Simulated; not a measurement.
Program: an electronic-structure code.

Input:

```yaml
crystal:
  lattice:
    - [9.864, 0.0, 0.0]
    - [-4.932, 8.542475, 0.0]
    - [0.0, 0.0, 11.0]
  atoms:
    - { symbol: C, position: [-0.00389204, 2.639e-05, 0.08986038] }
    - { symbol: C, position: [0.16263065, 0.08414596, 0.09144527] }
    - { symbol: C, position: [-0.00364169, 0.24989229, 0.08834702] }
    - { symbol: C, position: [0.16293722, 0.33328123, 0.08828004] }
    - { symbol: C, position: [-0.00376902, 0.49960345, 0.08935345] }
    - { symbol: C, position: [0.1630312, 0.58285359, 0.08933552] }
    - { symbol: C, position: [-0.00495787, 0.74894414, 0.09143354] }
    - { symbol: C, position: [0.16246512, 0.83206716, 0.09766444] }
    - { symbol: C, position: [0.24693493, 0.00100785, 0.09771283] }
    - { symbol: C, position: [0.41437666, 0.08415065, 0.09144375] }
    - { symbol: C, position: [0.24636441, 0.25022758, 0.08933099] }
    - { symbol: C, position: [0.41317059, 0.33348099, 0.0893572] }
    - { symbol: C, position: [0.24646029, 0.49980095, 0.08828624] }
    - { symbol: C, position: [0.4130373, 0.58318681, 0.08835847] }
    - { symbol: C, position: [0.24676, 0.7489408, 0.09143949] }
    - { symbol: C, position: [0.41328842, 0.83305314, 0.08986945] }
    - { symbol: C, position: [0.49677662, 2.524e-05, 0.08985903] }
    - { symbol: C, position: [0.66319611, 0.08328108, 0.08840654] }
    - { symbol: C, position: [0.49672375, 0.25023072, 0.08932993] }
    - { symbol: C, position: [0.66320266, 0.33328212, 0.08827887] }
    - { symbol: C, position: [0.49632037, 0.49978055, 0.0885141] }
    - { symbol: C, position: [0.66300994, 0.58318656, 0.08835734] }
    - { symbol: C, position: [0.4964533, 0.7497986, 0.08841977] }
    - { symbol: C, position: [0.66309128, 0.83332332, 0.08805818] }
    - { symbol: C, position: [0.74630519, -0.0002469, 0.08805293] }
    - { symbol: C, position: [0.91294221, 0.08328203, 0.08840986] }
    - { symbol: C, position: [0.7463917, 0.24989098, 0.08834455] }
    - { symbol: C, position: [0.9130773, 0.33329793, 0.08850389] }
    - { symbol: C, position: [0.74619997, 0.49980258, 0.08828545] }
    - { symbol: C, position: [0.91268269, 0.58285694, 0.08933109] }
    - { symbol: C, position: [0.7462061, 0.74979923, 0.08841624] }
    - { symbol: C, position: [0.91262742, 0.83305537, 0.08986388] }
    - { symbol: Cu, position: [0.20512792, 0.91727616, 0.27914148], spin: 0.11 }
magnetization:
  spin_polarized: true
basis:
  ecutwfc: 420.0
kpoints:
  mp_grid: { grid: [2, 2, 1] }
hamiltonian:
  xc: pbesol
scf:
  occupations: { method: fermi_dirac, width: 0.05 }
  lower_state_search: "off"
  max_iter: 50
neb:
  images: 7
  f_tol: 0.05
  initial_path: idpp
  max_iterations: 8
  final_atoms:
    - { symbol: C, position: [-0.00495788, -0.00105587, 0.09143354] }
    - { symbol: C, position: [0.16246511, 0.08206715, 0.09766444] }
    - { symbol: C, position: [-0.00389205, 0.25002638, 0.08986038] }
    - { symbol: C, position: [0.16263064, 0.33414595, 0.09144527] }
    - { symbol: C, position: [-0.0036417, 0.49989228, 0.08834702] }
    - { symbol: C, position: [0.16293721, 0.58328122, 0.08828004] }
    - { symbol: C, position: [-0.00376903, 0.74960344, 0.08935345] }
    - { symbol: C, position: [0.16303119, 0.83285358, 0.08933552] }
    - { symbol: C, position: [0.24675999, -0.00105921, 0.09143949] }
    - { symbol: C, position: [0.41328841, 0.08305313, 0.08986945] }
    - { symbol: C, position: [0.24693492, 0.25100784, 0.09771283] }
    - { symbol: C, position: [0.41437665, 0.33415064, 0.09144375] }
    - { symbol: C, position: [0.2463644, 0.50022757, 0.08933099] }
    - { symbol: C, position: [0.41317058, 0.58348098, 0.0893572] }
    - { symbol: C, position: [0.24646028, 0.74980094, 0.08828624] }
    - { symbol: C, position: [0.41303729, 0.8331868, 0.08835847] }
    - { symbol: C, position: [0.49645329, -0.00020141, 0.08841977] }
    - { symbol: C, position: [0.66309127, 0.08332331, 0.08805818] }
    - { symbol: C, position: [0.49677661, 0.25002523, 0.08985903] }
    - { symbol: C, position: [0.6631961, 0.33328107, 0.08840654] }
    - { symbol: C, position: [0.49672374, 0.50023071, 0.08932993] }
    - { symbol: C, position: [0.66320265, 0.58328211, 0.08827887] }
    - { symbol: C, position: [0.49632036, 0.74978054, 0.0885141] }
    - { symbol: C, position: [0.66300993, 0.83318655, 0.08835734] }
    - { symbol: C, position: [0.74620609, -0.00020078, 0.08841624] }
    - { symbol: C, position: [0.91262741, 0.08305536, 0.08986388] }
    - { symbol: C, position: [0.74630518, 0.24975309, 0.08805293] }
    - { symbol: C, position: [0.9129422, 0.33328202, 0.08840986] }
    - { symbol: C, position: [0.74639169, 0.49989097, 0.08834455] }
    - { symbol: C, position: [0.91307729, 0.58329792, 0.08850389] }
    - { symbol: C, position: [0.74619996, 0.74980257, 0.08828545] }
    - { symbol: C, position: [0.91268268, 0.83285693, 0.08933109] }
    - { symbol: Cu, position: [0.20512791, 1.16727615, 0.27914148] }
  order_check: true
  optimiser: quickmin
```

Run as:

```bash
$ dft run input.yaml --threads 4 --pin off --max-ram 10240MiB --backend cpu --events-out ev --progress --plain --runs-dir out
```

**Question.** What happens when this is run?

**Answer.** The program refused the input.

```
Error: YAML parse error: error: line 92 column 14: unknown variant `quickmin`, expected one of quadratic_models, fire, lbfgs
  --> <input>:92:14
   |
90 |     - { symbol: Cu, position: [0.20512791, 1.16727615, 0.27914148] }
91 |   order_check: true
92 |   optimiser: quickmin
   |              ^ unknown variant `quickmin`, expected one of quadratic_models, fire, lbfgs
93 | checkpoint: { write: ck, compress: false, write_wavefunctions: false, write_ev…
```

Time and hardware: the PBEsol path search behind this (33 atoms in its input) lasted 0.02 s of wall time on 4 threads of Arm Neoverse V1. The host was shared, so the time is rough. The program was a development build.
